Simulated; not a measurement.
Reactions of C₅H₁₂ (`CC(C)(C)C`).

Program: an electronic-structure code. Geometries: PBE0-D4/def2-TZVP. ΔE: electronic, gas phase. CBS: MP2 limit from def2 TZ/QZ plus the TZ coupled-cluster correction, frozen cores. This one scheme is used for every species. Functionals use def2-TZVPP. B3LYP here is the variant with VWN-RPA as its local correlation; programs differ in this. For Br, Ga outer-core shells are correlated without core-valence functions, which leaves a few kJ/mol of doubt a bond. Scalar relativity is left out up to krypton. Each species was taken in one conformer, which may not be the lowest.

```json
{"reaction": "`CC(C)(C)C` + `[NH2][Ga]([SH])[Cl]` → `C[NH][Ga]([SH])[Cl]` + `CC(C)C`", "r2SCAN-D4 (kJ/mol)": "50", "B3LYP-D4 (kJ/mol)": "43", "MP2/CBS(def2) (kJ/mol)": "57", "HF/CBS(def2) (kJ/mol)": "41"}
{"reaction": "`CC(C)(C)C` + `[OH][Zn][SH]` → `C[S][Zn][OH]` + `CC(C)C`", "r2SCAN-D4 (kJ/mol)": "32", "B3LYP-D4 (kJ/mol)": "28", "MP2/CBS(def2) (kJ/mol)": "38", "HF/CBS(def2) (kJ/mol)": "28"}
{"reaction": "`CC(C)(C)C` + HCl → `CCl` + `CC(C)C`", "r2SCAN-D4 (kJ/mol)": "32", "B3LYP-D4 (kJ/mol)": "27", "MP2/CBS(def2) (kJ/mol)": "40", "HF/CBS(def2) (kJ/mol)": "17"}
{"reaction": "`CC(C)(C)C` + HBr → `CC(C)(C)Br` + CH₄", "r2SCAN-D4 (kJ/mol)": "-12", "B3LYP-D4 (kJ/mol)": "-13", "MP2/CBS(def2) (kJ/mol)": "-14", "HF/CBS(def2) (kJ/mol)": "-6"}
{"reaction": "`CC(C)(C)C` + NH₃ → `CC(C)(C)N` + CH₄", "r2SCAN-D4 (kJ/mol)": "15", "B3LYP-D4 (kJ/mol)": "14", "MP2/CBS(def2) (kJ/mol)": "22", "HF/CBS(def2) (kJ/mol)": "13"}
{"reaction": "`CC(C)(C)C` + H₂ → `CC(C)C` + CH₄", "r2SCAN-D4 (kJ/mol)": "-61", "B3LYP-D4 (kJ/mol)": "-66", "MP2/CBS(def2) (kJ/mol)": "-52", "HF/CBS(def2) (kJ/mol)": "-86"}
{"reaction": "`CC(C)(C)C` + `N=C1O[SiH]1O` → `CO[SiH]1OC1=N` + `CC(C)C`", "r2SCAN-D4 (kJ/mol)": "59", "B3LYP-D4 (kJ/mol)": "51", "MP2/CBS(def2) (kJ/mol)": "71", "HF/CBS(def2) (kJ/mol)": "41"}
```

**Question.** Give the CCSD(T)/CBS values in the same order. (Estimate.)

**Answer.** Computed: 52, 37, 36, -10, 19, -57, 63 kJ/mol.

Largest T1 diagnostic: 0.016, for `[OH][Zn][SH]`.

Wall-clock times of runs on species here (2 to 17 atoms): PBE0-D4/def2-TZVPP single point (16 runs), 0.05 to 15 s each on 2 to 4 threads, plus one NVIDIA H100 GPU for 2 of the runs; PBE0-D4/def2-TZVP vibrational analysis (13 runs), 0.15 s to 6.8 min each on 2 to 4 threads, plus one NVIDIA H100 GPU for one of the runs. They ran on various AMD EPYC, Arm Neoverse and Intel Xeon processors (where recorded). Some hosts and some GPUs were shared, and the program was a development build.
